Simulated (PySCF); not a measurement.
Someone meant to run PySCF with PBE0/6-31G on CH₇AlGeO, singlet, geometry from GFN2-xTB (such geometries of metal compounds can be far from the true shape).

Here is a job for PySCF.
```python
from pyscf import gto, scf, dft

mol = gto.Mole()
mol.atom = '''
    Al    1.041685    0.191980   -0.390420
    Ge   -0.549090   -0.040224    1.422223
    H    -1.274807   -1.367456    1.487669
    H    -0.135971    0.118200    2.864332
    H    -1.738662    0.895238    1.372085
    H     2.535978    0.502585   -0.206388
    O     0.503386    0.005304   -1.933588
    C     0.103716   -0.142334   -3.269645
    H    -0.060220   -1.198772   -3.491723
    H    -0.824085    0.407163   -3.440835
    H     0.877341    0.246033   -3.934232
'''
mol.basis = '6-31g'
mol.charge = 0
mol.spin = 0
mol.verbose = 4
mol.build()

mf = dft.RKS(mol)
mf.xc = '25*HF + 0.75*PBE, PBE'
mf.kernel()
```

It wrote (shortened):

```
PySCF version 2.14.0

[INPUT] verbose = 4
[INPUT] num. atoms = 11
[INPUT] num. electrons = 66
[INPUT] charge = 0
[INPUT] spin (= nelec alpha-beta = 2S) = 0
[INPUT] symmetry False subgroup None
[INPUT] Mole.unit = angstrom
[INPUT] Symbol           X                Y                Z      unit          X                Y                Z       unit  Magmom
[...]
nuclear repulsion = 305.623461775777
number of shells = 42
number of NR pGTOs = 208
number of NR cGTOs = 72
basis = 6-31g
ecp = {}

******** <class 'pyscf.dft.rks.RKS'> ********
method = RKS
initial guess = minao
damping factor = 0
level_shift factor = 0
DIIS = <class 'pyscf.scf.diis.CDIIS'>
diis_start_cycle = 1
diis_space = 8
diis_damp = 0
SCF conv_tol = 1e-09
SCF conv_tol_grad = None
SCF max_cycles = 50
direct_scf = True
direct_scf_tol = 1e-13
XC library pyscf.dft.libxc version 7.1.2
    S. Lehtola, C. Steigemann, M. J. T. Oliveira, and M. A. L. Marques,  SoftwareX 7, 1–5 (2018)
XC functionals = 25*HF + 0.75*PBE, PBE
    J. P. Perdew, K. Burke, and M. Ernzerhof,  Phys. Rev. Lett. 77, 3865 (1996)
    J. P. Perdew, K. Burke, and M. Ernzerhof,  Phys. Rev. Lett. 78, 1396 (1997)
    J. P. Perdew, K. Burke, and M. Ernzerhof,  Phys. Rev. Lett. 77, 3865 (1996)
    J. P. Perdew, K. Burke, and M. Ernzerhof,  Phys. Rev. Lett. 78, 1396 (1997)
radial grids:
    Treutler-Ahlrichs [JCP 102, 346 (1995); DOI:10.1063/1.469408] (M4) radial grids

becke partition: Becke, JCP 88, 2547 (1988); DOI:10.1063/1.454033
pruning grids: <function nwchem_prune>
grids dens level: 3
symmetrized grids: False
atomic radii adjust function: <function treutler_atomic_radii_adjust>
small_rho_cutoff = 0
Set gradient conv threshold to 3.16228e-05
Initial guess from minao.
tot grids = 136680
init E= -5188.45967131802
[...]
cycle= 1 E= -5391.41226563187  delta_E= -203  |g|= 52.9  |ddm|= 6.01
[...]
cycle= 2 E= -5446.83923104197  delta_E= -55.4  |g|= 28.7  |ddm|=    4
[...]
cycle= 3 E= -5488.28352013738  delta_E= -41.4  |g|= 21.2  |ddm|= 5.38
[...]
cycle= 4 E= -5508.72736786824  delta_E= -20.4  |g|= 9.46  |ddm|= 4.84
[...]
cycle= 5 E= -5511.79109883032  delta_E= -3.06  |g|= 0.996  |ddm|= 2.67
[...]
cycle= 6 E= -5511.81596253198  delta_E= -0.0249  |g|= 0.396  |ddm|= 0.158
[...]
cycle= 7 E= -5511.82072936999  delta_E= -0.00477  |g|= 0.123  |ddm|= 0.14
[...]
cycle= 8 E= -5511.82118839696  delta_E= -0.000459  |g|= 0.0273  |ddm|= 0.0402
[...]
cycle= 9 E= -5511.82121196543  delta_E= -2.36e-05  |g|= 0.00326  |ddm|= 0.00797
[...]
cycle= 10 E= -5511.82121230005  delta_E= -3.35e-07  |g|= 0.000355  |ddm|= 0.000961
[...]
cycle= 11 E= -5511.82121230349  delta_E= -3.44e-09  |g|= 5.84e-05  |ddm|= 0.000102
[...]
cycle= 12 E= -5511.82121230357  delta_E= -7.91e-11  |g|= 1.16e-05  |ddm|= 1.8e-05
[...]
Extra cycle  E= -5511.82121230357  delta_E= -2.73e-12  |g|= 5.25e-06  |ddm|= 2.77e-06
converged SCF energy = -5511.82121230357
```

**Question.** What went wrong, and how is it mended?

**Answer.** Exact exchange was typed in per cent. The run ends without an error, but with the wrong result: -5511.82121 Eh against -2436.04902 Eh for the correct input (-3075.77 Eh). Signs: functional in use 25*HF + 0.75*PBE, PBE in place of pbe0. Mend: '0.25*HF + 0.75*PBE, PBE'.
```diff
 mf = dft.RKS(mol)
-mf.xc = '25*HF + 0.75*PBE, PBE'
+mf.xc = 'pbe0'
 mf.kernel()
```
